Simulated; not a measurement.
Input (CCSD(T)/aug-cc-pVDZ):

Input:
```yaml
crystal:
  periodic: [false, false, false]
  atoms:
    - {symbol: F, position_ang: [0.05224524, -0.11262813, -1.41362780]}
    - {symbol: H, position_ang: [-0.00015039, -0.21968391, -0.48950320]}
    - {symbol: F, position_ang: [-0.05488870, 0.03424499, 1.29652187]}
    - {symbol: H, position_ang: [0.02394154, 0.92513222, 1.54345662]}
basis:
  gaussian:
    orbitals: aug-cc-pVDZ
magnetization: {spin_polarized: false}
correlation: {method: ccsd_t, electrons: outside_noble_gas}
output: {forces: true}
```

Output:

```
Functional definition: HF
integrals: 0.03 GiB planned
584 factors; integrals over basis functions are off by at most 1.1e-3 eV
mean field: 0.11 GiB planned
mean field evaluation 1: about -5442.5474 eV, gradient 3.2e1 eV
mean field evaluation 2: about -5442.5472 eV, gradient 3.2e1 eV
mean field evaluation 4: about -5444.2255 eV, gradient 1.7e0 eV
mean field evaluation 8: about -5444.2353 eV, gradient 8.4e-5 eV
mean field evaluation 16: about -5444.2344 eV, gradient 4.3e-1 eV
mean field -5444.23529676 eV, -200.0719569208 hartree, gradient 2.8e-6 eV, S^2 0.000000; 0 other end points of the search recorded, 0 dependent functions left out
2 core orbitals not correlated
reference -5444.23529676 eV, -200.0719569208 hartree; 8, 8 occupied and 54, 54 virtual orbitals, 584 factors
densities: 0.17 GiB planned
second order -12.16501346 eV of doubles, -0.00000000 eV of singles
coupled cluster: 0.13 GiB planned
cycle   1  -12.09132911 eV  change    7.4e-2 eV  update   7.3e-2
cycle   2  -12.30870660 eV  change   -2.2e-1 eV  update   1.8e-2
cycle   3  -12.36592986 eV  change   -5.7e-2 eV  update   9.0e-3
cycle   4  -12.36055592 eV  change    5.4e-3 eV  update   1.2e-3
cycle   5  -12.35954157 eV  change    1.0e-3 eV  update   4.2e-4
cycle   6  -12.35971330 eV  change   -1.7e-4 eV  update   1.1e-4
cycle   7  -12.35970074 eV  change    1.3e-5 eV  update   3.9e-5
cycle   8  -12.35967467 eV  change    2.6e-5 eV  update   1.2e-5
cycle   9  -12.35967082 eV  change    3.8e-6 eV  update   4.5e-6
perturbative correction -0.23752291 eV, -0.0087288060 hartree
the calculation of the forces begins
Total energy: -5456.83249049 eV, -200.5348952518 hartree
Atom 0 at     0.052245    -0.112628    -1.413628 Å, force    -0.007010    -0.036004     0.074992 eV/Å
Atom 1 at    -0.000150    -0.219684    -0.489503 Å, force     0.010400     0.052233    -0.113925 eV/Å
Atom 2 at    -0.054889     0.034245     1.296522 Å, force     0.000217     0.032324     0.067685 eV/Å
Atom 3 at     0.023942     0.925132     1.543457 Å, force    -0.003608    -0.048552    -0.028752 eV/Å
Dipole moment:     0.008123     0.337398     0.576430 e Å
```
